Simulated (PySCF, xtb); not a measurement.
C2H2Cl2, SMILES Cl/C=C\Cl.

Harmonic wavenumbers (cm⁻¹) from GFN2-xTB run with xtb at its own minimum, in rising order: 142, 369, 523, 696, 734, 803, 804, 1146, 1211, 1620, 3073, 3086.

Question: What does PBE-D3(BJ)/def2-SVP in PySCF 2.14.0 give at its own minimum? (The exact figures need the calculation; the answer reports its results.)

Answer: 158, 406, 565, 676, 718, 843, 846, 1153, 1252, 1612, 3133, 3152. Paired by order, the mean absolute difference is 33 cm⁻¹ and the zero-point energies are 20.3 and 20.8 kcal/mol.
